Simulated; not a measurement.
Reactions of `[OH][SnH2][OH]`.

Calculated with an electronic-structure code (gas phase, PBE0-D4/def2-TZVP geometries, no zero-point term in ΔE). CCSD(T)/CBS adds triple-zeta CCSD(T) − MP2 to the extrapolated MP2 energy (def2 sets, frozen cores). This one scheme is used for every species, atoms too. DFT in def2-TZVPP. B3LYP here is the variant with VWN-RPA as its local correlation; programs differ in this. No spin–orbit coupling; open shells (•) take unrestricted orbitals. Spin–orbit coupling would lower the free atoms: a little for Cl. Elements past krypton have def2 core potentials. Bonds to Br, Sn are less sure, by a few kJ/mol each and by 10 to 20 or more in all where they break to atoms, as the def2 sets lack core-valence functions. Scalar relativity is left out up to krypton. One conformer a species, not always the lowest.

```csv
reaction,CCSD(T)/CBS(def2) (kcal/mol)
`[OH][SnH2][OH]` + `[OH]`• → `[OH][SnH][OH]`• + H₂O,-47.1
`[OH][SnH2][OH]` + `CNC` → `C[N](C)[SnH2][OH]` + H₂O,?
`[OH][SnH2][OH]` → H• + `[OH][SnH][OH]`•,79.4
`[OH][SnH2][OH]` + BH₃ → `[BH2][SnH2][OH]` + H₂O,8.8
`[OH][SnH2][OH]` + Cl• → `[OH][SnH][OH]`• + HCl,-28.2
`[OH][SnH2][OH]` → H₂ + `[OH][Sn][OH]`,-7.7
`[OH][SnH2][OH]` + HBr → `[OH][SnH2][Br]` + H₂O,?
```

Task: Fill in the missing values. (Best estimate.)

Result: The calculation gave: `[OH][SnH2][OH]` + `CNC` → `C[N](C)[SnH2][OH]` + H₂O: +6.1 kcal/mol; `[OH][SnH2][OH]` + HBr → `[OH][SnH2][Br]` + H₂O: -20.4 kcal/mol.

Largest T1 diagnostic: 0.018, for `[OH][SnH][OH]`•.

Wall-clock times of runs on species here (2 to 14 atoms): PBE0-D4/def2-TZVPP single point (13 runs), 0.05 to 3.1 s each on 2 to 4 threads, plus one NVIDIA H100 GPU for one of the runs; PBE0-D4/def2-TZVP vibrational analysis (12 runs), 0.15 s to 1.7 min each on 2 to 4 threads. They ran on AMD EPYC 7R13 or Arm Neoverse V2 (where recorded). Some hosts and some GPUs were shared with other jobs. The program was a development build.
